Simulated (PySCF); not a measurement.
PySCF input for CH2N, SMILES [CH][NH] (connectivity only; charge and spin as stated), neutral, multiplicity 2, B3LYP/def2-TZVPD. Coordinates come from a B3LYP-D3(BJ)/def2-TZVPD optimisation.

```python
import numpy as np
from pyscf import gto, scf, dft, lo
from pyscf.data import radii
from pyscf.prop.polarizability import uks as pol

mol = gto.M(
    atom='''
    C    -0.19294505   -0.61633666    0.00000000
    N     0.17284393    0.55502419    0.00000000
    H     0.47268376   -1.48684260    0.00000000
    H    -0.52492100    1.29969321    0.00000000
    ''',
    basis='def2-TZVPD',
    charge=0,
    spin=1,
    max_memory=1600,
    verbose=4,
)
mf = dft.UKS(mol, xc='b3lyp').density_fit(auxbasis='def2-universal-jkfit')
mf.grids.level = 3
mf.conv_tol = 1e-10
mf.max_cycle = 100
mf.kernel()
fine, coarse = mf.grids, dft.Grids(mol).set(level=1).build(with_non0tab=True)
for _ in range(3):  # follow internal instabilities
    mf.grids = coarse
    mo, _, stable, _ = mf.stability(return_status=True, nroots=4)
    mf.grids = fine
    if stable:
        break
    mf.kernel(mf.make_rdm1(mo, mf.mo_occ))
mf.analyze()

# [left out here: the lines that compute and print the populations, bond orders and multipoles]
```

Program output:

```
PySCF version 2.14.0

[INPUT] verbose = 4
[INPUT] num. atoms = 4
[INPUT] num. electrons = 15
[INPUT] charge = 0
[INPUT] spin (= nelec alpha-beta = 2S) = 1
[INPUT] symmetry False subgroup None
[INPUT] Mole.unit = angstrom
[INPUT] Symbol           X                Y                Z      unit          X                Y                Z       unit  Magmom
[INPUT]  1 C     -0.192945050000  -0.616336660000   0.000000000000 AA   -0.364613301591  -1.164707487929   0.000000000000 Bohr   0.0
[INPUT]  2 N      0.172843930000   0.555024190000   0.000000000000 AA    0.326627689993   1.048843711609   0.000000000000 Bohr   0.0
[INPUT]  3 H      0.472683760000  -1.486842600000   0.000000000000 AA    0.893242849930  -2.809725304336   0.000000000000 Bohr   0.0
[INPUT]  4 H     -0.524921000000   1.299693210000   0.000000000000 AA   -0.991956927033   2.456064212857   0.000000000000 Bohr   0.0

nuclear repulsion = 28.2452100756989
number of shells = 36
number of NR pGTOs = 126
number of NR cGTOs = 92
basis = def2-TZVPD
ecp = {}


[settings echo left out]
init E= -94.1192472034664
  alpha nocc = 8  HOMO = -0.16984820118185  LUMO = -0.0699575236095384
  beta  nocc = 7  HOMO = -0.379595107440899  LUMO = -0.169848201181843

WARN: HOMO -0.16984820118185 >= LUMO -0.169848201181843

cycle= 1 E= -93.9940950466158  delta_E= 0.125  |g|= 0.186  |ddm|= 1.08
  alpha nocc = 8  HOMO = -0.181183386034888  LUMO = 0.00815892054036803
  beta  nocc = 7  HOMO = -0.311421844859149  LUMO = -0.0674184875153969
  HOMO = -0.181183386035  LUMO = -0.0674184875154  gap/eV = 3.09570
cycle= 2 E= -93.9627902461264  delta_E= 0.0313  |g|= 0.33  |ddm|= 0.36
  alpha nocc = 8  HOMO = -0.203434204309197  LUMO = -0.0108161661551594
  beta  nocc = 7  HOMO = -0.35397230167661  LUMO = -0.0803648022650023
  HOMO = -0.203434204309  LUMO = -0.080364802265  gap/eV = 3.34889
cycle= 3 E= -94.0083029450795  delta_E= -0.0455  |g|= 0.0694  |ddm|= 0.222
  alpha nocc = 8  HOMO = -0.215478940451881  LUMO = -0.0196277484105352
  beta  nocc = 7  HOMO = -0.361475237493528  LUMO = -0.0890243849033041
  HOMO = -0.215478940452  LUMO = -0.0890243849033  gap/eV = 3.44100
cycle= 4 E= -94.0105646554888  delta_E= -0.00226  |g|= 0.0162  |ddm|= 0.0868
  alpha nocc = 8  HOMO = -0.212862043371373  LUMO = -0.0152651688823511
  beta  nocc = 7  HOMO = -0.356968501708102  LUMO = -0.0835027657821996
  HOMO = -0.212862043371  LUMO = -0.0835027657822  gap/eV = 3.52005
cycle= 5 E= -94.0107279236755  delta_E= -0.000163  |g|= 0.00268  |ddm|= 0.0161
  alpha nocc = 8  HOMO = -0.213414809356777  LUMO = -0.0154219766167003
  beta  nocc = 7  HOMO = -0.357360505171946  LUMO = -0.0832562008031772
  HOMO = -0.213414809357  LUMO = -0.0832562008032  gap/eV = 3.54180
cycle= 6 E= -94.0107373262799  delta_E= -9.4e-06  |g|= 0.00108  |ddm|= 0.00622
  alpha nocc = 8  HOMO = -0.213397736875429  LUMO = -0.0153067672409009
  beta  nocc = 7  HOMO = -0.357263791615577  LUMO = -0.0830589446091707
  HOMO = -0.213397736875  LUMO = -0.0830589446092  gap/eV = 3.54670
cycle= 7 E= -94.0107398016854  delta_E= -2.48e-06  |g|= 0.000514  |ddm|= 0.00247
  alpha nocc = 8  HOMO = -0.213433768914534  LUMO = -0.0152771378388152
  beta  nocc = 7  HOMO = -0.357310051025411  LUMO = -0.0830421667170214
  HOMO = -0.213433768915  LUMO = -0.083042166717  gap/eV = 3.54814
cycle= 8 E= -94.0107405372061  delta_E= -7.36e-07  |g|= 0.000177  |ddm|= 0.0015
  alpha nocc = 8  HOMO = -0.213429893620244  LUMO = -0.0152762838644591
  beta  nocc = 7  HOMO = -0.357352410884141  LUMO = -0.0830463989940071
  HOMO = -0.21342989362  LUMO = -0.083046398994  gap/eV = 3.54792
cycle= 9 E= -94.0107406400131  delta_E= -1.03e-07  |g|= 5.25e-05  |ddm|= 0.000562
  alpha nocc = 8  HOMO = -0.213427181989175  LUMO = -0.0152703722536174
  beta  nocc = 7  HOMO = -0.357361790963939  LUMO = -0.0830437903278565
  HOMO = -0.213427181989  LUMO = -0.0830437903279  gap/eV = 3.54791
cycle= 10 E= -94.0107406483723  delta_E= -8.36e-09  |g|= 1.09e-05  |ddm|= 0.000157
  alpha nocc = 8  HOMO = -0.213428449508918  LUMO = -0.0152712419165084
  beta  nocc = 7  HOMO = -0.357365007597402  LUMO = -0.083044749160166
  HOMO = -0.213428449509  LUMO = -0.0830447491602  gap/eV = 3.54792
cycle= 11 E= -94.0107406485487  delta_E= -1.76e-10  |g|= 4.4e-06  |ddm|= 2.79e-05
  alpha nocc = 8  HOMO = -0.213427957212993  LUMO = -0.0152703409050687
  beta  nocc = 7  HOMO = -0.357364092614574  LUMO = -0.0830437108277806
  HOMO = -0.213427957213  LUMO = -0.0830437108278  gap/eV = 3.54794
cycle= 12 E= -94.0107406485604  delta_E= -1.18e-11  |g|= 1.33e-06  |ddm|= 5.42e-06
  alpha nocc = 8  HOMO = -0.213428069643847  LUMO = -0.0152704513546809
  beta  nocc = 7  HOMO = -0.357364463994348  LUMO = -0.0830438438223453
  HOMO = -0.213428069644  LUMO = -0.0830438438223  gap/eV = 3.54794
Extra cycle  E= -94.0107406485586  delta_E= 1.79e-12  |g|= 2.57e-06  |ddm|= 2.93e-06
converged SCF energy = -94.0107406485586  <S^2> = 0.7536111  2S+1 = 2.0036078
tot grids = 15248
[...]
spin_pop of  0 C 4py       0.00009
spin_pop of  0 C 4pz      -0.00004
spin_pop of  0 C 3dxy      0.00027
spin_pop of  0 C 3dyz     -0.00021
spin_pop of  0 C 3dz^2     0.00060
spin_pop of  0 C 3dxz     -0.00033
spin_pop of  0 C 3dx2-y2   -0.00025
spin_pop of  0 C 4dxy      0.00095
spin_pop of  0 C 4dyz      0.00000
spin_pop of  0 C 4dz^2     0.00006
spin_pop of  0 C 4dxz     -0.00000
spin_pop of  0 C 4dx2-y2    0.00020
spin_pop of  0 C 5dxy      0.00241
spin_pop of  0 C 5dyz     -0.00001
spin_pop of  0 C 5dz^2    -0.00000
spin_pop of  0 C 5dxz     -0.00000
spin_pop of  0 C 5dx2-y2    0.00017
spin_pop of  0 C 4f-3     -0.00003
spin_pop of  0 C 4f-2     -0.00001
spin_pop of  0 C 4f-1      0.00010
spin_pop of  0 C 4f+0      0.00003
spin_pop of  0 C 4f+1      0.00008
spin_pop of  0 C 4f+2     -0.00004
spin_pop of  0 C 4f+3      0.00003
spin_pop of  1 N 1s       -0.00000
spin_pop of  1 N 2s        0.03263
spin_pop of  1 N 3s        0.00572
spin_pop of  1 N 4s        0.00086
spin_pop of  1 N 5s        0.00054
spin_pop of  1 N 6s        0.00017
spin_pop of  1 N 2px       0.19008
spin_pop of  1 N 2py       0.01187
spin_pop of  1 N 2pz      -0.02560
spin_pop of  1 N 3px       0.00171
spin_pop of  1 N 3py       0.00023
spin_pop of  1 N 3pz      -0.00015
spin_pop of  1 N 4px      -0.00004
spin_pop of  1 N 4py       0.00003
spin_pop of  1 N 4pz      -0.00000
spin_pop of  1 N 3dxy     -0.00025
spin_pop of  1 N 3dyz     -0.00008
spin_pop of  1 N 3dz^2     0.00071
spin_pop of  1 N 3dxz     -0.00019
spin_pop of  1 N 3dx2-y2   -0.00025
spin_pop of  1 N 4dxy      0.00024
spin_pop of  1 N 4dyz      0.00001
spin_pop of  1 N 4dz^2     0.00017
spin_pop of  1 N 4dxz     -0.00000
spin_pop of  1 N 4dx2-y2    0.00006
spin_pop of  1 N 5dxy      0.00177
spin_pop of  1 N 5dyz     -0.00001
spin_pop of  1 N 5dz^2     0.00003
spin_pop of  1 N 5dxz     -0.00000
spin_pop of  1 N 5dx2-y2    0.00018
spin_pop of  1 N 4f-3      0.00002
spin_pop of  1 N 4f-2     -0.00000
spin_pop of  1 N 4f-1      0.00007
spin_pop of  1 N 4f+0      0.00001
spin_pop of  1 N 4f+1      0.00005
spin_pop of  1 N 4f+2     -0.00002
spin_pop of  1 N 4f+3      0.00009
spin_pop of  2 H 1s        0.04725
spin_pop of  2 H 2s        0.00242
spin_pop of  2 H 3s        0.00014
spin_pop of  2 H 2px       0.00026
spin_pop of  2 H 2py       0.00014
spin_pop of  2 H 2pz      -0.00001
spin_pop of  2 H 3px       0.00120
spin_pop of  2 H 3py       0.00107
spin_pop of  2 H 3pz      -0.00000
spin_pop of  3 H 1s        0.02879
spin_pop of  3 H 2s        0.00248
spin_pop of  3 H 3s        0.00017
spin_pop of  3 H 2px       0.00003
spin_pop of  3 H 2py       0.00004
spin_pop of  3 H 2pz      -0.00009
spin_pop of  3 H 3px       0.00077
spin_pop of  3 H 3py       0.00089
spin_pop of  3 H 3pz      -0.00002
 ** Mulliken Spin Density (per atom)  **
spin density of  0 C =      0.69384
spin density of  1 N =      0.22064
spin density of  2 H =      0.05247
spin density of  3 H =      0.03305
 ** Mulliken pop alpha/beta on meta-lowdin orthogonal AOs **
 ** Mulliken pop       alpha | beta **
pop of  0 C 1s        0.99994 | 0.99995
pop of  0 C 2s        0.65685 | 0.51917
pop of  0 C 3s        0.01065 | 0.00185
pop of  0 C 4s        0.00078 | 0.00039
pop of  0 C 5s        0.00019 | 0.00010
pop of  0 C 6s        0.00007 | 0.00004
pop of  0 C 2px       0.79001 | 0.28956
pop of  0 C 2py       0.50814 | 0.49390
pop of  0 C 2pz       0.39918 | 0.37240
pop of  0 C 3px       0.00248 | 0.00142
pop of  0 C 3py       0.00472 | 0.00440
pop of  0 C 3pz       0.00000 | 0.00000
pop of  0 C 4px       0.00023 | 0.00029
pop of  0 C 4py       0.00111 | 0.00101
pop of  0 C 4pz       0.00018 | 0.00021
pop of  0 C 3dxy      0.00260 | 0.00233
pop of  0 C 3dyz      0.00099 | 0.00121
pop of  0 C 3dz^2     0.00123 | 0.00063
pop of  0 C 3dxz      0.00020 | 0.00053
pop of  0 C 3dx2-y2    0.00141 | 0.00167
pop of  0 C 4dxy      0.00106 | 0.00011
pop of  0 C 4dyz      0.00000 | 0.00000
pop of  0 C 4dz^2     0.00008 | 0.00003
pop of  0 C 4dxz      0.00000 | 0.00000
pop of  0 C 4dx2-y2    0.00024 | 0.00004
pop of  0 C 5dxy      0.00253 | 0.00013
pop of  0 C 5dyz      0.00003 | 0.00004
pop of  0 C 5dz^2     0.00010 | 0.00010
pop of  0 C 5dxz      0.00000 | 0.00000
pop of  0 C 5dx2-y2    0.00033 | 0.00017
pop of  0 C 4f-3      0.00018 | 0.00021
pop of  0 C 4f-2      0.00000 | 0.00001
pop of  0 C 4f-1      0.00034 | 0.00024
pop of  0 C 4f+0      0.00006 | 0.00003
pop of  0 C 4f+1      0.00014 | 0.00006
pop of  0 C 4f+2      0.00003 | 0.00007
pop of  0 C 4f+3      0.00050 | 0.00047
pop of  1 N 1s        0.99995 | 0.99996
pop of  1 N 2s        0.70293 | 0.67030
pop of  1 N 3s        0.00827 | 0.00255
pop of  1 N 4s        0.00112 | 0.00026
pop of  1 N 5s        0.00066 | 0.00012
pop of  1 N 6s        0.00023 | 0.00006
pop of  1 N 2px       0.81487 | 0.62479
pop of  1 N 2py       0.61804 | 0.60616
pop of  1 N 2pz       0.59707 | 0.62267
pop of  1 N 3px       0.00298 | 0.00126
pop of  1 N 3py       0.00263 | 0.00240
pop of  1 N 3pz       0.00028 | 0.00043
pop of  1 N 4px       0.00022 | 0.00026
pop of  1 N 4py       0.00014 | 0.00012
pop of  1 N 4pz       0.00002 | 0.00003
pop of  1 N 3dxy      0.00169 | 0.00194
pop of  1 N 3dyz      0.00033 | 0.00041
pop of  1 N 3dz^2     0.00216 | 0.00145
pop of  1 N 3dxz      0.00064 | 0.00083
pop of  1 N 3dx2-y2    0.00173 | 0.00198
pop of  1 N 4dxy      0.00037 | 0.00013
pop of  1 N 4dyz      0.00008 | 0.00007
pop of  1 N 4dz^2     0.00029 | 0.00012
pop of  1 N 4dxz      0.00003 | 0.00003
pop of  1 N 4dx2-y2    0.00018 | 0.00012
pop of  1 N 5dxy      0.00190 | 0.00012
pop of  1 N 5dyz      0.00013 | 0.00015
pop of  1 N 5dz^2     0.00010 | 0.00007
pop of  1 N 5dxz      0.00000 | 0.00000
pop of  1 N 5dx2-y2    0.00023 | 0.00005
pop of  1 N 4f-3      0.00026 | 0.00024
pop of  1 N 4f-2      0.00000 | 0.00000
pop of  1 N 4f-1      0.00024 | 0.00017
pop of  1 N 4f+0      0.00008 | 0.00007
pop of  1 N 4f+1      0.00015 | 0.00010
pop of  1 N 4f+2      0.00004 | 0.00006
pop of  1 N 4f+3      0.00049 | 0.00040
pop of  2 H 1s        0.44822 | 0.40098
pop of  2 H 2s        0.00511 | 0.00269
pop of  2 H 3s        0.00168 | 0.00154
pop of  2 H 2px       0.00098 | 0.00072
pop of  2 H 2py       0.00077 | 0.00064
pop of  2 H 2pz       0.00004 | 0.00005
pop of  2 H 3px       0.00131 | 0.00011
pop of  2 H 3py       0.00160 | 0.00053
pop of  2 H 3pz       0.00000 | 0.00000
pop of  3 H 1s        0.38065 | 0.35186
pop of  3 H 2s        0.00561 | 0.00312
pop of  3 H 3s        0.00228 | 0.00211
pop of  3 H 2px       0.00113 | 0.00110
pop of  3 H 2py       0.00077 | 0.00074
pop of  3 H 2pz       0.00055 | 0.00064
pop of  3 H 3px       0.00100 | 0.00023
pop of  3 H 3py       0.00112 | 0.00024
pop of  3 H 3pz       0.00003 | 0.00005
In total             8.00000 | 7.00000
 [note: PySCF takes these on meta-Lowdin orbitals]
 ** Mulliken atomic charges   ( Nelec_alpha | Nelec_beta ) **
charge of  0C =     -0.07940  (     3.38662      2.69278 )
charge of  1N =     -0.30039  (     3.76051      3.53988 )
charge of  2H =      0.13303  (     0.45972      0.40725 )
charge of  3H =      0.24676  (     0.39314      0.36009 )
Dipole moment(X, Y, Z, Debye): -0.42500, -0.01390,  0.00000
Mulliken charges [-0.1662 -0.2862  0.2096  0.2428] spin [0.6411 0.2039 0.1049 0.0501]
lowdin charges [-0.0721  0.003   0.0234  0.0456] spin [0.5911 0.2858 0.0839 0.0392]
meta_lowdin charges [-0.0794 -0.3004  0.133   0.2468] spin [0.6938 0.2206 0.0525 0.033 ]
bond order C1-N2: Mayer 2.202, Wiberg (Lowdin) 2.995
bond order C1-H3: Mayer 0.948, Wiberg (Lowdin) 1.003
bond order N2-H3: Mayer 0.037, Wiberg (Lowdin) 0.311
bond order C1-H4: Mayer 0.063, Wiberg (Lowdin) 0.336
bond order N2-H4: Mayer 0.844, Wiberg (Lowdin) 1.052
dipole / D [-0.425  -0.0139  0.    ] traceless quadrupole (Buckingham) / D A [[-2.0498 -4.0039  0.    ]
 [-4.0039  3.3394  0.    ]
 [ 0.      0.     -1.2896]]
ESP charges [-0.1758 -0.3768  0.2218  0.3308]
Isotropic polarizability 22.7200122552
Polarizability anisotropy 11.739132435
 [note: both in bohr^3; PySCF takes this anisotropy from the diagonal elements only, leaving out xy = 1.42 in this frame, so the rotationally invariant value is slightly larger]
```

The calculation finished and met its thresholds.

Cost: about 14 core-seconds (a rough figure).
